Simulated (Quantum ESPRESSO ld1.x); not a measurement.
Question: Species: the protactinium ion Pa17+. Configuration: [Xe] 4f14 5d6. Method: scalar-relativistic Kohn-Sham, LDA (Slater exchange, VWN5 correlation), spin-polarised, spherical densities, point nucleus; open shells are filled with parallel spins first; computed with ld1.x of Quantum ESPRESSO 7.5. Some entries of the table are withheld. Estimate them.

orbital  occ.  eigenvalue (hartree)  <1/r> (bohr^-1)
1s up       1              -4163.88            120.6
1s down     1              -4163.88            120.6
2s up       1              -785.285            28.39
2s down     1              -785.251            28.39
2p up       3              -656.719            23.81
2p down     3              -656.689            23.81
3s up       1              -206.498            10.47
3s down     1              -206.479            10.47
3p up       3              -170.726            9.181
3p down     3              -170.706            9.181
3d up       5              -139.248            8.532
3d down     5              -139.220            8.532
4s up       1              -61.0345            4.573
4s down     1              -61.0003            4.573
4p up       3              -49.3208            4.032
4p down     3              -49.2863            4.032
4d up       5              -37.3952            3.646
4d down     5              -37.3551            3.648
4f up       7              -24.6910            3.308
4f down     7              -24.6481            3.312
5s up       1              -22.2390            2.104
5s down     1              -22.0879            2.111
5p up       3                   (1)            1.849
5p down     3                   (2)            1.854
5d up       5              -14.3377            1.604
5d down     1              -14.1635            1.605

Answer: 
(1) 5p up eigenvalue (hartree): -18.4584
(2) 5p down eigenvalue (hartree): -18.2901

The calculation behind this took 0.89 s of wall time on one thread (processor not recorded).
